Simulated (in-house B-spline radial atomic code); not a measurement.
**LDA VWN5 excitations of Ac II (Ac+)**

Method: LDA VWN5. Computed with an all-electron radial atomic-structure program (B-spline basis): linear response of the closed shell [Rn] 7s2 with the functional's adiabatic kernel; scalar-relativistic (spin-free one-electron X2C), finite nucleus, no spin-orbit coupling, no double excitations, S, P, D and F terms only; shells from n = 5 respond.

Spin-orbit coupling is strong here, so these LS terms don't match observed levels.

Command:
```bash
python run_td.py task.json out
```
Settings (radii: box in bohr, nucleus in fm):
```
Z                        89
electrons                88
configuration            [Rn] 7s2
hamiltonian              x2c
method                   lda,vwn
box_radius               41.61
rms_radius               5.66974
intervals                73
```

Cost of the run: 1.8 s on 1 thread of Arm Neoverse N1 (shared host).

The lowest states, in the order of their Tamm-Dancoff energies; the method's threshold (minus the highest occupied level) is 9.436 eV. Labels give the largest channel, * marks a mixed state, and oscillator strengths are full-response dipole values. Measured ¹D terms are left out, since they can mix with doubly excited terms. Semilocal kernels can invert the small singlet-triplet splittings of Rydberg terms. Energies in eV:

| state | full response | Tamm-Dancoff | oscillator strength | measured (J-weighted term) |
| --- | --- | --- | --- | --- |
| 7s → 6d 3D | 0.522 | 0.668 | - | 0.765 |
| 7s → 6d 1D | 1.335 | 1.395 | - | - |
| 7s → 5f 3F | 2.351 | 2.362 | - | - |
| 7s → 5f 1F | 2.523 | 2.525 | - | 3.705 |
| 7s → 7p 3P | ? | ? | - | ? |
| 7s → 7p 1P | 4.402 | 4.559 | 2.26 | - |
| 7s → 8s 3S | 6.485 | 6.487 | - | - |
| 7s → 8s 1S | 6.636 | 6.650 | - | - |
| 7s → 7d 1D | 7.055 | 7.061 | - | - |
| 7s → 7d 3D | 7.186 | 7.189 | - | - |
| 7s → 8p 3P | 7.565 | 7.567 | - | - |
| 7s → 8p 1P | 7.608 | 7.632 | 0.0436 | - |
| 7s → 6f 1F | ? | ? | - | - |

(1) Where does 7s → 7p 3P lie?

(2) Where does 7s → 6f 1F lie?

(3) How large is the singlet-triplet splitting of 7s → 6d (D terms) in Tamm-Dancoff?

(4) What polarisabilities and dispersion coefficient does the method give?

## Answers

(1) At 3.312 eV in full response, 3.343 eV in Tamm-Dancoff; measured 3.027 eV.

(2) At 7.978 eV in full response, 7.984 eV in Tamm-Dancoff.

(3) 0.727 eV, from the unrounded values.

(4) Dipole 97.27 bohr³, quadrupole 2802 bohr⁵, C6 1371 hartree·bohr⁶ for two such species.
